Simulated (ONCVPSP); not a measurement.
# How hard is this astatine ONCV potential?

```json
{
 "Element": "At",
 "Generator": "ONCVPSP 4.0.1",
 "Type": "optimised norm-conserving Vanderbilt (ONCV)",
 "Functional": "PBEsol",
 "Relativity": "scalar-relativistic",
 "Frozen core": "[Kr] 4d10 4f14",
 "Valence charge": "25",
 "Reference configuration": "5s2 5p6 5d10 6s2 6p5",
 "Partial waves": "5s+6s: rc 1.40 bohr, ncon 4, nbas 9, qcut 8.1 1/bohr, 3 projectors, debl 3.9 Ha; 5p+6p: rc 1.20 bohr, ncon 4, nbas 7, qcut 10.1 1/bohr, 2 projectors; 5d: rc 1.65 bohr, ncon 4, nbas 9, qcut 9.5 1/bohr, 3 projectors, debl 0.6 Ha",
 "Local potential": "polynomial inside 0.95 bohr (lpopt 5, dvloc0 6 Ha)",
 "Core correction": "Teter function, fcfact 4.25, rcfact 1.55"
}
```

In the d channel the program set the typed energies aside and used -1.455, 0.250, 0.850 Ha.

For each optimised wave give the share of its norm inside rc, the residual kinetic energy above qcut (Ha) and the cutoffs (Ha) for errors of 10, 1, 0.1 and 0.01 mHa per electron.

| wave | norm inside rc | residual KE | 10 mHa | 1 mHa | 0.1 mHa | 0.01 mHa |
| --- | --- | --- | --- | --- | --- | --- |
| 5s | 0.982 | 4.0e-05 | 19.2 | 25.6 | 30.6 | 88.9 |
| 6s | 0.175 | 1.6e-04 | 20.6 | 28.0 | 37.5 | 141.6 |
| s projector 3 | 0.077 | 3.5e-04 | 22.1 | 29.9 | 45.5 | 88.5 |
| 5p | 0.855 | 1.1e-04 | 34.5 | 43.6 | 52.5 | 104.6 |
| 6p | 0.044 | 5.5e-05 | 23.9 | 40.0 | 48.9 | 76.9 |
| 5d | 0.894 | 2.1e-07 | 24.6 | 30.6 | 35.6 | 39.5 |
| d projector 2 | 0.041 | 3.0e-08 | 18.6 | 25.4 | 31.5 | 36.5 |
| d projector 3 | 0.043 | 4.0e-08 | 19.2 | 26.1 | 32.1 | 36.9 |

The occupied waves need 44 Ha and 52 Ha for 1 and 0.1 mHa.

The ONCVPSP run behind this needed 6.1 s of wall time on one thread (processor not recorded).
